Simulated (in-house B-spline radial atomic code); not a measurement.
Binding energies in the berkelium ion Bk²⁺

NIST's tabulated ground configuration is [Rn] 5f9; each binding energy is the energy of the ion with one electron taken from that subshell, relaxed, less that of the parent. Level of theory: Dirac-Hartree-Fock, average of configuration, Fermi nucleus of rms radius 5.81532 fm; calculated with a B-spline radial code for spherical atoms. Energies include first-order Breit, QED and recoil terms.

| subshell | X-ray name | binding energy (eV) | -ε (eV) | relaxation (eV) |
| --- | --- | --- | --- | --- |
| 1s | K | 131568 | 132568.3 | 111.5 |
| 2s | L1 | 25285.3 | 25479.9 | 67.5 |
| 2p1/2 | L2 | 24389.6 | 24591.2 | 73.7 |
| 2p3/2 | L3 | 19453.4 | 19589.7 | 66.6 |
| 3s | M1 | 6572.8 | 6639.7 | 39.5 |
| 3p1/2 | M2 | 6166.4 | 6234.5 | 41.3 |
| 3p3/2 | M3 | 5003.9 | 5055.1 | 37.3 |
| 3d3/2 | M4 | 4374.1 | 4425.3 | 41.2 |
| 3d5/2 | M5 | 4148.3 | 4195.2 | 39.9 |
| 4s | N1 | 1773.9 | 1800.6 | 19.8 |
| 4p1/2 | N2 | 1587.1 | 1613.6 | 20.0 |
| 4p3/2 | N3 | 1273.3 | 1294.2 | 17.9 |
| 4d3/2 | N4 | 978.4 | 998.3 | 18.3 |
| 4d5/2 | N5 | 921.8 | 940.4 | 17.7 |
| 5s | O1 | 423.9 | 434.5 | 8.9 |
| 5p1/2 | O2 | 346.8 | 356.8 | 8.6 |
| 5p3/2 | O3 | 269.3 | 277.2 | 7.3 |
| 5d3/2 | O4 | 154.1 | 160.7 | 6.3 |
| 5d5/2 | O5 | 142.5 | 148.4 | 5.9 |
| 6s | P1 | 76.79 | 78.98 | 1.85 |
| 6p1/2 | P2 | 52.18 | 53.95 | 1.54 |
| 6p3/2 | P3 | 39.39 | 40.43 | 0.97 |
| 5f | - | 20.97 | 23.88 | 3.03 |

Relaxation = -ε minus the binding energy without Breit, QED and recoil terms.

Emission lines follow as differences of binding energies, with λ = 12398.42 eV·Å / E:

| line | holes | energy (eV) | wavelength (Å) |
| --- | --- | --- | --- |
| K-L3 | 1s → 2p3/2 | 112115.0 | 0.11059 |
| K-L2 | 1s → 2p1/2 | 107178.8 | 0.11568 |
| K-M3 | 1s → 3p3/2 | 126564.5 | 0.097961 |
| L3-M5 | 2p3/2 → 3d5/2 | 15305.1 | 0.81008 |
| L2-M4 | 2p1/2 → 3d3/2 | 20015.5 | 0.61944 |
| L1-M3 | 2s → 3p3/2 | 20281.4 | 0.61132 |
| L3-M1 | 2p3/2 → 3s | 12880.6 | 0.96257 |
| L2-N4 | 2p1/2 → 4d3/2 | 23411.2 | 0.52959 |

Task: What screening constant σ does Moseley's law, E = (3/4)·13.6057 eV·(Z - σ)², need for K-L3?

Result: σ = -7.82.

Moseley's non-relativistic formula needs a falling, then negative, screening constant for heavy elements, because relativity binds the 1s electron more strongly than the formula allows.

Task: What does it cost to remove both a 4d3/2 and a 5p1/2 electron?

Result: 1349.9 eV, which is 24.75 eV more than the two single binding energies together.

Task: What does it cost to remove both a 4s and a 5p1/2 electron?

Result: 2145.8 eV, which is 25.16 eV more than the two single binding energies together.

Task: What does it cost to remove both a 5s and a 5d3/2 electron?

Result: 597.76 eV, which is 19.71 eV more than the two single binding energies together.

Run times: 39 timed runs behind this took 2.4 to 3.4 s of wall time each (median 3 s), on one thread (processor not recorded).
